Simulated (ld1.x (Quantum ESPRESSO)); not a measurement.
**Cutoff test, beryllium (Be), ultrasoft**

```
Element                 : Be
Generator               : ld1.x (Quantum ESPRESSO) 7.5
Type                    : ultrasoft
Functional              : PBE
Relativity              : scalar-relativistic
Frozen core             : [He]
Valence charge          : 2
Reference configuration : 2s1 2p0 (charge +1)
Partial waves           : 2s (bound): rcut 1.05, rcutus 1.40 bohr; 2s channel at 2.35 Ry: rcut 1.05, rcutus 1.40 bohr; 2p (bound, empty): rcut 2.75, rcutus 3.55 bohr; 2p channel at 0.05 Ry: rcut 2.75, rcutus 3.55 bohr
Local potential         : all-electron potential smoothed inside 1.70 bohr (lloc = -2)
Core correction         : Bessel-smoothed model core inside 0.95 bohr
Augmentation charge     : PSQ, radius 1.20 bohr
```

The pseudo-atom Hamiltonian at the reference potential is diagonalised in spherical Bessel functions j_l(qr) that vanish at 20 bohr, with q² up to the cutoff. All-electron valence levels (Ry): 2s -1.0070, 2p -0.7186.

Question: How do the lowest levels (Ry) of each channel move with the cutoff, and are there ghosts?

Answer:

```
cutoff (Ry)     s #1     p #1     p #2     d #1     d #2     f #1    f #2  Σ f·Δε (mRy)
          8  -0.9925  -0.7185  -0.2029  -0.1727  -0.0570  -0.0490  0.0517          14.5
         10  -0.9989  -0.7185  -0.2041  -0.1727  -0.0571  -0.0490  0.0517           8.0
         12  -1.0030  -0.7185  -0.2041  -0.1728  -0.0571  -0.0490  0.0517           4.0
         15  -1.0052  -0.7186  -0.2042  -0.1728  -0.0571  -0.0490  0.0517           1.8
         18  -1.0066  -0.7186  -0.2042  -0.1728  -0.0571  -0.0490  0.0517           0.4
         21  -1.0069  -0.7186  -0.2042  -0.1728  -0.0571  -0.0490  0.0517           0.1
         25  -1.0069  -0.7186  -0.2042  -0.1728  -0.0571  -0.0490  0.0517           0.1
        400  -1.0070  -0.7186  -0.2042  -0.1728  -0.0571  -0.0490  0.0517           0.0
```

Result: no extra level below or beside the all-electron valence levels (s, p, d, f tested); 10 mRy is reached at 10 Ry and 1 mRy at 18 Ry.

Test run stopped at test 3 of 5 (negative rho).

Time and hardware: the calculation behind this needed 1 s of wall time on one thread (processor not recorded).
